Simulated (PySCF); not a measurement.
Compound: Cu(CO)F, CCuFO (singlet state).
SMILES: `[O+]#[C-]->[Cu][F]`

The closed-shell ground state was solved at several levels (PySCF, density fitting, gas phase, non-relativistic). Geometry: PBE0-D3(BJ)/def2-SVP; no solvent, vibrations or thermal averaging.

```csv
level,basis functions,HOMO (eV),LUMO (eV),gap (eV),dipole (D)
PBE0/pcSseg-1 (pcSseg-2 on Cu),124,-8.27,-2.39,5.88,4.36
wB97X-D/def2-SVPD,100,-10.45,-0.82,9.63,4.92
PBE/pcSseg-1 (pcSseg-2 on Cu),124,-6.83,-3.26,3.57,3.58
B3LYP/pcSseg-1 (pcSseg-2 on Cu),124,-8.07,-2.64,5.43,4.22
```

(1) Estimate the row for PBE/pcJ-1 (pcSseg-1 on Cu), a basis of 126 functions; the other rows only guide the guess.

(2) Over all these levels, which gives the widest orbital gap and which the narrowest?

(3) In the pcSseg-1 (pcSseg-2 on Cu) basis, how does the gap go with the fixed share of exact exchange?

(4) How far do the dipole and the HOMO energy spread over the levels?

Results:

(1) HOMO -6.70 eV, LUMO -3.19 eV, gap 3.51 eV, dipole 3.60 D.

(2) wB97X-D/def2-SVPD (range-separated hybrid) has the widest, 9.63 eV, and PBE/pcJ-1 (pcSseg-1 on Cu) (GGA) the narrowest, 3.51 eV. Functional and basis both differ between the two, so the spread mixes both effects.

(3) PBE (0 %) 3.57 eV; B3LYP (20 %) 5.43 eV; PBE0 (25 %) 5.88 eV. Each rise in the share widens the gap here.

(4) The dipole runs from 3.58 to 4.92 D (mean 4.14 D) and the HOMO from -10.45 to -6.70 eV.

Wall-clock times with 4 atoms in the input: B3LYP/pcSseg-1 Cu:pcSseg-2 NMR shielding, 6.9 s; PBE/pcJ-1 Cu:pcSseg-1 indirect spin-spin coupling, 9.1 s; PBE0/pcSseg-1 Cu:pcSseg-2 NMR shielding, 9.5 s; PBE/pcSseg-1 Cu:pcSseg-2 NMR shielding, 11 s; TDDFT wB97X-D/def2-SVPD, 31 s. They ran on one thread (processor not recorded). The times give a sense of scale, and aren't a controlled comparison.
